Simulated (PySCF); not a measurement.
CH$_{3}$S (SMILES C[S]), doublet, at a GFN2-xTB geometry.

Input for PySCF:
```python
from pyscf import gto, scf, cc

mol = gto.M(
    atom='''
C     0.01437225    1.10467196    0.00732222
S    -0.00894335   -0.68739846   -0.00455636
H     1.04719307    1.44329523    0.02596812
H    -0.50936900    1.45780609    0.89203890
H    -0.48096403    1.46924225   -0.88903858
''',
    basis='def2-svp',
    spin=1,
    verbose=4,
)

mf = scf.UHF(mol)
mf.kernel()

mycc = cc.CCSD(mf, frozen=6)
mycc.kernel()
et = mycc.ccsd_t()
print('E(CCSD(T)) = %.10f' % (mycc.e_tot + et))
```

What does this run give for the MP2 correlation energy, number of basis functions, SCF-reference dipole moment?


```
Property                          Value
---------------------------  ----------
MP2 correlation energy       -0.2515 Eh
number of basis functions            47
SCF-reference dipole moment      1.66 D
```

These values belong to the state on which the SCF converged, which isn't shown to be the lowest.
